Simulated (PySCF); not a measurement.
**Vibration and rotation of GaAt**

RHF-CCSD(T) constants of GaAt, ¹Σ⁺ (singlet), closed shell (Ga cc-pVDZ-PP with ECP10, At cc-pVDZ-PP with ECP60; scalar-relativistic core potentials (PySCF 2.14); masses 68.9256 and 209.9871 u):

| Quantity | Value |
| --- | --- |
| ωe | 194.8 cm⁻¹ |
| ωexe | 0.372 cm⁻¹ |
| Be | 0.044417 cm⁻¹ |
| αe | 0.000129 cm⁻¹ |
| D (centrifugal) | 9.23e-09 cm⁻¹ |
| De to Ga + At | 3.25 eV |

Q: Give the band origin of the fundamental and the first lines of its P and R branches.

A: ν0 = ωe − 2ωexe = 194.1 cm⁻¹, B0 = 0.044352, B1 = 0.044223 cm⁻¹.

| J″ | P(J″) − ν0 | R(J″) − ν0 |
| --- | --- | --- |
| 0 |  | 0.088 |
| 1 | -0.089 | 0.177 |
| 2 | -0.178 | 0.265 |
| 3 | -0.267 | 0.352 |
| 4 | -0.356 | 0.440 |
| 5 | -0.446 | 0.527 |
| 6 | -0.536 | 0.614 |

Q: Near which J would the R branch turn back, without centrifugal distortion?

A: At J ≈ (B0 + B1)/(2(B0 − B1)) − 1 ≈ 340.

Correlated steps freeze 8 core orbitals. Correlated levels converge slowly with the basis: in double zeta they bind strong bonds too weakly, by up to about 1 eV, and carry superposition errors of some tenths. These are scalar-relativistic numbers at best; spin–orbit coupling would shift them, the dissociation energy most. Where the molecule has an RHF reference, its open-shell atoms are computed with UHF.
